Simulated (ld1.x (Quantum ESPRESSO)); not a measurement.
The numbers below are computed, except where a source is named.
## Pseudopotentials across the periodic table

Generated with ld1.x 7.5 (TM, RRKJ, ultrasoft, PAW), atompaw 4.2 or ONCVPSP 4.0.1. The cutoff is in Ry: for ld1.x and atompaw files where the sum of valence levels is converged to 10 mRy in a Bessel basis, for ONCV files where the hardest occupied wave has 1 mHa per electron of residual kinetic energy. The error is the largest all-electron minus pseudo excitation energy over each file’s own test configurations (ionisations up to +4, promotions, holes and added fractions of an electron), all of which were solved. The labels leave out finer settings (local radius, basis sizes, second energies), which also bear on the numbers. Spin-polarised tests are not counted. The rows are a selection from randomly drawn settings: files with unsolved tests, undetermined cutoffs or missed reference levels are left out.

A true bound ghost makes a file unfit for plane-wave use even where its test errors are small: the radial tests pick states by their node count and pass the ghost by.

| element | potential | cutoff (Ry) | largest error (meV) | bound ghosts |
| --- | --- | --- | --- | --- |
| Be | TM, PBEsol, non-relativistic, rc 1.30/4.20/4.50 (spd), local s, core correction no, reference 2s1.75 2p0.25 | 25 | -131 | none |
| N | PAW, LDA (PZ), scalar-relativistic, rc 0.90/1.90/1.70 (spd), local smoothed, core correction yes, reference 2s2 2p2 | 35 | +332 | none |
| Si | PAW, PBE, scalar-relativistic, rc 1.60/1.95 (sp), local smoothed, core correction yes, reference 3s2 3p2 | 12 | -59 | s |
| Si | TM semilocal, PBE, scalar-relativistic, rc 1.20/2.00/2.05 (spd), local p, core correction yes, reference 3s2 3p1 | 50 | +50 | none |
| P | TM, PW91, non-relativistic, rc 1.60/1.45/1.65 (spd), local d, core correction no, reference 3s2 3p1 | 21 | +192 | none |
| S | TM, PBE, non-relativistic, rc 1.38/1.38 (sp), local s, core correction no, reference 3s2 3p4 | 40 | +170 | none |
| Tl | PAW, LDA (PZ), scalar-relativistic, rc 2.40/2.65/1.90 (spd), local smoothed, core correction yes, reference 5d10 6s2 6p1 | 35 | -9.7 | none |

Task: Fill in the row for U: TM, LDA (PZ), scalar-relativistic, rc 2.90/1.85/2.75/1.40 (spdf), local s, core correction yes, reference 5f3 6p6 6d1 7s2 7p0.

Result: cutoff 110 Ry, largest error -610 meV, bound ghosts: none.

Task: Fill in the row for Mg: PAW, PBEsol, scalar-relativistic, rc 1.15/1.10/1.00 (spd), local smoothed, core correction yes, reference 2s2 2p6 3s2 3p0.

Result: cutoff 70 Ry, largest error -16 meV, bound ghosts: none.

Task: Fill in the row for Kr: TM, LDA (PZ), scalar-relativistic, rc 1.30/1.35 (sp), local s, core correction yes, reference 4s2 4p5.

Result: cutoff 60 Ry, largest error -109 meV, bound ghosts: p.

Cost: 10 timed runs behind this needed 0.52 to 2.4 s of wall time each (median 1.4 s), on one thread (processor not recorded).
